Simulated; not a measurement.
Gas-phase electronic energies from the program, PBE0-D4/def2-TZVP geometries. CCSD(T)/CBS adds triple-zeta CCSD(T) − MP2 to the extrapolated MP2 energy (def2 sets, frozen cores). This one scheme is used for every species. Each species was taken in one conformer, which may not be the lowest.

Consider the cleavage of the Si–Si bond: `B[SiH](C)[SiH3]` + H₂S → `B[SiH](C)S` + SiH₄.

`B[SiH](C)[SiH3]`:

Cartesian coordinates in Å:
```
B 0.668 -1.709 -0.906
Si -0.448 -0.479 0.183
C -1.633 0.647 -0.749
Si 1.240 0.824 1.194
H 1.184 -2.668 -0.411
H 0.946 -1.458 -2.043
H -1.152 -1.161 1.308
H -2.083 1.385 -0.082
H -2.438 0.067 -1.206
H -1.107 1.180 -1.545
H 2.147 -0.011 2.025
H 2.058 1.525 0.166
H 0.616 1.859 2.067
```

H₂S:

Cartesian coordinates in Å:
```
S 0.615 0.040 -0.062
H -0.419 0.698 -0.607
H -0.196 -0.739 0.669
```

`B[SiH](C)S`:

Cartesian coordinates in Å:
```
B -1.851 0.506 -0.577
Si 0.135 0.271 -0.393
C 0.688 -0.247 1.320
S 0.756 -1.156 -1.876
H -2.458 0.153 -1.545
H -2.467 1.055 0.291
H 0.735 1.608 -0.697
H 0.261 -1.215 1.592
H 1.776 -0.330 1.368
H 0.368 0.494 2.058
H 2.057 -1.139 -1.542
```

SiH₄:

Cartesian coordinates in Å:
```
Si 0.000 0.000 0.000
H 1.459 -0.251 0.116
H -0.300 1.386 0.440
H -0.738 -0.962 0.857
H -0.421 -0.172 -1.413
```

```csv
species,CCSD(T)/CBS(def2) energy (Eh)
`B[SiH](C)[SiH3]`,-646.38404
H₂S,-398.97279
`B[SiH](C)S`,-753.91453
SiH₄,-291.46306
```

Problem. Work out ΔE.

Solution. ΔE = (-753.91453) + (-291.46306) − (-646.38404) − (-398.97279) = -0.02076 Eh = -0.56 eV.

Largest T1 diagnostic among the species: 0.013.

Leaving LDA and LC-ωPBE aside and taking each functional with its dispersion term where it has one, the values, not all of them listed here, spread over 0.20 eV, from BHLYP-D4 to PBE-D4. At CCSD(T), def2-SVP lies +0.07 eV from the extrapolated value and def2-TZVPP +0.02 eV.

Wall-clock times of runs on species here (3 to 13 atoms): PBE-D4/def2-TZVPP single point (4 runs), 0.2 to 7 s each; CCSD(T)/def2-SVP single point (4 runs), 0.15 to 7.5 s each; LC-wPBE/def2-TZVPP single point (2 runs), 2.9 to 7 s each; BHLYP-D4/def2-TZVPP single point (4 runs), 0.5 to 75 s each; CCSD(T)/def2-TZVPP single point (4 runs), 0.3 s to 13 min each; PBE0-D4/def2-TZVP vibrational analysis (4 runs), 2.9 s to 5.8 min each. They ran on 2 to 4 threads of Arm Neoverse N1 or Arm Neoverse V1 (where recorded). Some hosts were shared, so the times are rough. The program was a development build.
